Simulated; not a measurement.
All-electron atom: Ac+ in [Rn] 7s2. All-electron calculation, Dirac Kohn-Sham, PBE, spin-unpolarised, spherical densities, point nucleus. Program: a radial shooting solver on a logarithmic mesh with Libxc functionals.

Radial electron density D(r) = 4 pi r^2 rho(r):

r (bohr)  D(r) (e/bohr)
0.001061          21.11
0.001462          31.95
0.002013          47.06
0.00275           66.25
0.003787          89.53
0.005215          113.1
0.007124          130.3
0.009811          135.6
0.01351           127.6
0.01861           119.3
0.02542           130.2
0.035             159.8
0.04821           169.1
0.06586           144.4
0.09069           143.2
0.1249            164.4
0.1706            125.1
0.235             100.4
0.3236            115.3
0.4421            71.01
0.6088            38.36
0.8384            29.17
1.145             15.15
1.577             8.323
2.172             4.138
2.968             1.578
4.087            0.7340
5.628            0.2145
7.689           0.02235
10.59         0.0004890

D(r) has 4 maxima, at r = 0.00935, 0.0441, 0.123, 0.308 bohr, and minima at 0.0189, 0.0779, 0.220 bohr, inside which lie 2.05, 10.93, 30.19 electrons.

Cost: the calculation behind this took 0.22 s (wall time) on one thread (processor not recorded).
